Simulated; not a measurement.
Mean bond length (Å) of eight silicon and germanium compounds: PBE-D3(BJ) beside B3LYP-D3(BJ), computed with an electronic-structure code for isolated molecules in the bases named; differences from unrounded values. The eight are the first of their class met in an unordered collection, after screening for sound electronic states; none was chosen by its value. Each level has its own optimised geometry.

| molecule | basis | B3LYP-D3(BJ) | PBE-D3(BJ) | difference |
|---|---|---|---|---|
| C2H5NO2Si, SMILES CO[SiH2]N=C=O | def2-SVP | 1.344 | 1.354 | 0.010 |
| Se(NH2)(OSiH3) (H5NOSeSi), SMILES [SiH3]O[Se]N | def2-SVP | 1.481 | 1.494 | 0.013 |
| GeFCl3, SMILES [F][Ge]([Cl])([Cl])[Cl] | def2-SVP | 2.031 | 2.038 | 0.007 |
| C4H11FSi, SMILES C(C[SiH2]F)(C)C | def2-SVP | 1.314 | 1.322 | 0.008 |
| C2H3ClFNSi, SMILES C#C[Si@@](N)(F)Cl | def2-SVP | 1.439 | … | … |
| Si(H)2(Cl)(Et) (C2H7ClSi), SMILES [SiH2](CC)Cl | def2-SVP | 1.400 | … | … |
| C2H8F2Si2, SMILES FC(F)C([SiH3])[SiH3] | def2-SVP | 1.478 | … | … |
| C3H5ClOSi, SMILES Cl[Si@@H]1C=COC1 | def2-SVP | 1.442 | 1.449 | 0.008 |

### Question
Complete the blanks. (The exact figures need the calculation; the answer reports its results.)

### Answer

- Si(H)2(Cl)(Et) (C2H7ClSi), SMILES [SiH2](CC)Cl, PBE-D3(BJ): 1.407
- Si(H)2(Cl)(Et) (C2H7ClSi), SMILES [SiH2](CC)Cl, difference: 0.008
- C2H3ClFNSi, SMILES C#C[Si@@](N)(F)Cl, PBE-D3(BJ): 1.448
- C2H3ClFNSi, SMILES C#C[Si@@](N)(F)Cl, difference: 0.008
- C2H8F2Si2, SMILES FC(F)C([SiH3])[SiH3], PBE-D3(BJ): 1.488
- C2H8F2Si2, SMILES FC(F)C([SiH3])[SiH3], difference: 0.010

PBE-D3(BJ) lies below B3LYP-D3(BJ) in 0 and above it in 8 of the eight; the mean signed difference is 0.009 and the largest 0.013 Å.
